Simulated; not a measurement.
C2H7NOSi can be A, `CN1C[SiH]1O`, or B, `CNC(=O)[SiH3]`.

Computed with an electronic-structure code on PBE0-D4/def2-TZVP structures; ΔE is electronic, products minus reactants. CCSD(T)/CBS adds triple-zeta CCSD(T) − MP2 to the extrapolated MP2 energy (def2 sets, frozen cores). DFT in def2-TZVPP. B3LYP here is the variant with VWN-RPA as its local correlation; programs differ in this. Each species was taken in one conformer, which may not be the lowest.

**Question.** Which is lower in electronic energy at CCSD(T)/CBS, and by how much? (Estimate.)

**Answer.** The calculation gave: A, by 59.9 kJ/mol.

**Question.** Give E(B) − E(A) in kJ/mol with PBE-D4, r2SCAN-D4, CCSD/def2-TZVPP, CCSD(T)/def2-SVP, B3LYP-D4, HF/def2-TZVPP, ωB97M-V. (Best estimate.)

**Answer.** The program gave: PBE-D4 33.4, r2SCAN-D4 45.0, CCSD/def2-TZVPP 57.1, CCSD(T)/def2-SVP 0.3, B3LYP-D4 36.8, HF/def2-TZVPP 37.2, ωB97M-V 55.3. None reverses the order clearly.

**Question.** Does the order hold for the free energy at 298.15 K (harmonic terms from PBE0-D4)? (Estimate.)

**Answer.** Computed: Yes: G(B) − G(A) = +45.1 kJ/mol, for one conformer each.

Largest T1 diagnostic: 0.016.

In def2-TZVPP, CCSD(T) changes the Hartree–Fock value by +16.0 kJ/mol (the triples alone add −3.9 kJ/mol) and MP2 changes it by +30.6 kJ/mol. Leaving LDA and LC-ωPBE aside and taking each functional with its dispersion term where it has one, the values, not all of them listed here, spread over 37.4 kJ/mol, from BLYP-D4 to PBE-QIDH. LDA lies +13.8 kJ/mol from PBE without D4.

Wall-clock times of runs on species here (12 atoms): BLYP-D4/def2-TZVPP single point (2 runs), 1.1 to 2.4 s each; r2SCAN-D4/def2-TZVPP single point (2 runs), 2.1 to 5.5 s each; B97M-V/def2-TZVPP single point (2 runs), 3.3 to 10 s each; PBE0-D4/def2-TZVP vibrational analysis (2 runs), 85 s to 3 min each. They ran on 4 threads of Arm Neoverse V1 or Intel Xeon 6985P-C. The hosts were shared, and the program was a development build.
